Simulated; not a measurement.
Saddle point of C3H8BCl, closed shell (C₃H₈BCl ([CH3][CH2][B]([CH3])[Cl]) → CH₂BCl ([CH2][B][Cl]) + C₂H₆ (CC); bonds formed: C2–H5; bonds broken: B1–C2, C4–H5), PBE0-D4/def2-TZVP structure:

B1  (-0.126, 1.123, 0.103)
C2  (0.560, -0.501, 0.166)
C3  (-0.308, -1.650, 0.644)
C4  (0.092, 1.862, -1.107)
H5  (-0.331, 0.155, -0.693)
Cl6  (-1.077, 1.506, 1.549)
H7  (1.255, -0.191, 0.954)
H8  (1.180, -0.766, -0.695)
H9  (-0.988, -1.995, -0.139)
H10  (-0.910, -1.347, 1.502)
H11  (0.312, -2.496, 0.945)
H12  (0.671, 1.454, -1.931)
H13  (-0.329, 2.845, -1.298)
(Å)

Energies are electronic, without zero-point energy. Barriers and step energies count from the start structure reached by relaxing down the imaginary mode; all methods use the PBE0-D4 structures, on which another method's saddle can fall below an end. Program: an electronic-structure code. Basis: def2-TZVPP, with def2-QZVPP for the basis limit. Cores are frozen in the correlated methods. B3LYP uses VWN-RPA correlation. Extrapolation: Hartree–Fock as exp(−7.88 √X), correlation as X^−2.97.

```json
{"method": "SPW92", "barrier (kcal/mol)": "59.79", "step energy (kcal/mol)": "58.41"}
{"method": "PBE-D4", "barrier (kcal/mol)": "62.81", "step energy (kcal/mol)": "51.86"}
{"method": "BLYP-D4", "barrier (kcal/mol)": "65.33", "step energy (kcal/mol)": "47.24"}
{"method": "r2SCAN-D4", "barrier (kcal/mol)": "?", "step energy (kcal/mol)": "53.46"}
{"method": "B97M-V", "barrier (kcal/mol)": "70.11", "step energy (kcal/mol)": "51.76"}
{"method": "PBE0-D4", "barrier (kcal/mol)": "68.59", "step energy (kcal/mol)": "55.42"}
{"method": "B3LYP-D4", "barrier (kcal/mol)": "69.88", "step energy (kcal/mol)": "50.53"}
{"method": "r2SCAN0-D4", "barrier (kcal/mol)": "71.28", "step energy (kcal/mol)": "55.98"}
{"method": "BHLYP-D4", "barrier (kcal/mol)": "76.94", "step energy (kcal/mol)": "54.12"}
{"method": "CAM-B3LYP-D4", "barrier (kcal/mol)": "72.74", "step energy (kcal/mol)": "53.06"}
{"method": "wB97X-V", "barrier (kcal/mol)": "73.72", "step energy (kcal/mol)": "55.61"}
{"method": "wB97M-V", "barrier (kcal/mol)": "71.59", "step energy (kcal/mol)": "53.49"}
{"method": "B2PLYP", "barrier (kcal/mol)": "?", "step energy (kcal/mol)": "51.20"}
{"method": "PBE-QIDH", "barrier (kcal/mol)": "?", "step energy (kcal/mol)": "57.32"}
{"method": "RPA on PBE", "barrier (kcal/mol)": "69.68", "step energy (kcal/mol)": "50.98"}
{"method": "HF", "barrier (kcal/mol)": "88.96", "step energy (kcal/mol)": "52.11"}
{"method": "MP2", "barrier (kcal/mol)": "69.34", "step energy (kcal/mol)": "54.68"}
{"method": "CCSD", "barrier (kcal/mol)": "74.41", "step energy (kcal/mol)": "53.24"}
{"method": "CCSD(T)", "barrier (kcal/mol)": "70.80", "step energy (kcal/mol)": "52.82"}
```

Task: Fill in the withheld barriers. (Judge from chemistry; the value comes from the calculation.)

Result: By the calculation: r2SCAN-D4 67.33; B2PLYP 70.74; PBE-QIDH 71.98 kcal/mol. Each is the energy of the saddle less that of the start structure, by the same method.

For comparison, the barrier by CCSD(T) at an estimated basis limit (MP2 extrapolated from triple and quadruple zeta, plus CCSD(T) − MP2 in triple zeta) is 70.51 kcal/mol.

No T1 diagnostic of these runs exceeds 0.011. The restricted Hartree–Fock reference is unstable towards an unrestricted one at one or more of these structures.

Labels in which every atom is bracketed show which atoms are joined, not bond orders.

For scale, one of the runs: CCSD(T)/def2-TZVPP, 278 basis functions, launched by `dft run in.yaml --threads 8 --pin off --events-out ev --progress --plain --max-ram 19148MiB`. The run took 36 s on 8 CPU threads of an AMD EPYC 9R45 (shared host), with 7.9 GiB of host memory at its peak.
